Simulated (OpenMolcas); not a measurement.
Pa4+: moving the ligands

Pa4+ with 8 ligands (fluoride) in square antiprismatic coordination (D4d) at 2.32 Å, a polar angle of 64.2° against the regular 57.3°. A charge of +0.5 e stands 2.6 Å behind each ligand. Ligand basis ANO-RCC-VDZP.
```
Pa    0.0000    0.0000    0.0000
F     1.9294    0.7992    1.0106
F    -0.7992    1.9294    1.0106
F    -1.9294   -0.7992    1.0106
F     0.7992   -1.9294    1.0106
F     1.9294   -0.7992   -1.0106
F     0.7992    1.9294   -1.0106
F    -1.9294    0.7992   -1.0106
F    -0.7992   -1.9294   -1.0106
```

```
Program             : OpenMolcas 26.06
Method              : CASSCF
Basis               : ANO-RCC-VDZP [8s7p5d3f1g]
Scalar Hamiltonian  : DKH2, point nucleus
Active space        : 1 electron in 7 orbitals (5f)
State averaging     : 2S+1 = 2 odd, 7 roots
Spin-orbit coupling : RASSI with atomic mean-field integrals over the reference wave functions
```

Runs around this geometry, states. Energies in cm-1 above the lowest state or level, χT in cm3 K/mol.

```json
{"R (Å)": "2.2", "Ground state": "2S+1 = 2", "First state of that spin": "1210", "First gap with spin-orbit (degeneracies)": "1512 (2, 2)", "Width of lowest J": "2983", "χT at 300 K": "0.459"}
{"R (Å)": "2.32", "Ground state": "2S+1 = 2", "First state of that spin": "788.4", "First gap with spin-orbit (degeneracies)": "1389 (2, 2)", "Width of lowest J": "2773", "χT at 300 K": "0.494"}
{"R (Å)": "2.47", "Ground state": "2S+1 = 2", "First state of that spin": "429.5", "First gap with spin-orbit (degeneracies)": "1213 (2, 2)", "Width of lowest J": "2470", "χT at 300 K": "0.527"}
```

Taking the width of the lowest J multiplet as R^-n, n = -ln(2470 / 2983) / ln(2.47 / 2.2) = 1.6 between the shortest and longest distance.

No measured value stands beside these numbers; the geometry is a model, was not optimised and need not be the one that this ion takes.

A state without a sure symmetry label is named by its multiplicity alone.

Cost: 3 timed runs behind this (inputs of 9 atoms) needed 2 to 2.2 min of wall time each, on one thread of Arm Neoverse V1. Launch command: `OMP_NUM_THREADS=1 MOLCAS_MEM=2457 MOLCAS_PROJECT=a pymolcas a.inp > a.log`. The hosts were shared, so the times are rough.
